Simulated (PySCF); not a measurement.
## Db(86+): ionisation energy

Db(86+) [Ar] 3d1 (2D) → Db(87+) [Ar] (1S), as a difference of total energies. All numbers are calculated (PySCF 2.14, scalar relativity by spin-free X2C-1e, in an uncontracted even-tempered set (16 s from 33 bohr⁻², ratio 2.5; 13 p from 43 bohr⁻², ratio 2.5; 7 d from 43 bohr⁻², ratio 2.5; 4 f from 150 bohr⁻², ratio 2.7; 3 g from 230 bohr⁻², ratio 2.7)). Correlated levels: outer shells: [Ne] frozen; virtual orbitals above 40 to 60 times the deepest correlated orbital energy dropped. The calculations carry no spin-orbit coupling.

```
                method  ionisation energy (eV)
                   UHF                 12474.0
                   LDA                 12472.9
                   PBE                 12476.3
                  PBE0                 12476.1
                r2SCAN                 12477.4
                  PW91                 12477.7
                revPBE                 12476.3
    MP2 (outer shells)                 12474.0
SCS-MP2 (outer shells)                 12473.9
```

A first-order spin-orbit estimate (lowest level to lowest level, LS coupling) adds 231.0 eV.

Breit and QED terms and the two-electron picture change are absent.

First order in ζ underestimates the shift of j = l − 1/2 levels at high Z.

For comparison: 12700 ± 240 eV (theoretical estimate listed by NIST; NIST Atomic Spectra Database, ionization energies).
